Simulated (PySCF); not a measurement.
# Finite-field polarisability of As⁺ (arsenic, charge +1)

[Ar] 3d10 4s2 4p2, high-spin 3P determinant. Calculation: PySCF 2.14, in aug-cc-pVDZ-PP with ECP10MDF; a scalar-relativistic core potential. Frozen: 3s2 3p6 3d10. Energy changes in a uniform field (μhartree):

| axis | F (au) | HF | MP2 | CCSD | CCSD(T) |
| --- | --- | --- | --- | --- | --- |
| x | 0.0035 | -97.818 | -95.284 | -93.974 | -94.045 |
| x | 0.007 | -391.288 | -381.156 | -375.917 | -376.203 |
| y | 0.0034 | -101.095 | -99.107 | -97.959 | -98.038 |
| y | 0.0068 | -404.516 | -396.572 | -391.981 | -392.298 |

By symmetry the remaining axis equals y.

(1) Derive α along x at CCSD(T) from the two fields.

(2) And the mean polarisability at each level?

A double-zeta set is small for polarisabilities.

Answers

(1) With ΔE = −αF²/2 − γF⁴/24, α = −(16 ΔE(F) − ΔE(2F))/(6F²) = 15.35 bohr³.

(2) The components xx, yy, zz at CCSD(T) are 15.35, 16.96, 16.96, the third axis being equal by symmetry to one of the two computed. Means: HF 16.98, MP2 16.62, CCSD 16.41, CCSD(T) 16.42 bohr³.
